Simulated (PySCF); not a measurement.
Method: M06-2X/def2-TZVP // PBE0-D3(BJ)/def2-SVP (PySCF). All species are isolated molecules in the gas phase. One relaxed conformer stands for a flexible species; it need not be the lowest. Excitations are Tamm–Dancoff values on a coarser integration grid. The basis has no diffuse functions, so Rydberg states are missing or too high.

Reference species: [Ga(CH3)3(CH3OH)] (neutral, multiplicity 1).

```yaml
S1 excitation (TDA): 6.37 eV
S1 oscillator strength: 0.018
```

Changed species: [Ga(CH3)3(NCH)] (adduct with NCH; the reference has adduct with CH3OH).

Q: Predict the effect on the S1 excitation (TDA) and S1 oscillator strength.

A: the S1 excitation (TDA) falls by 0.62 eV, to 5.75 eV; the S1 oscillator strength falls by 0.018, to 0.000.
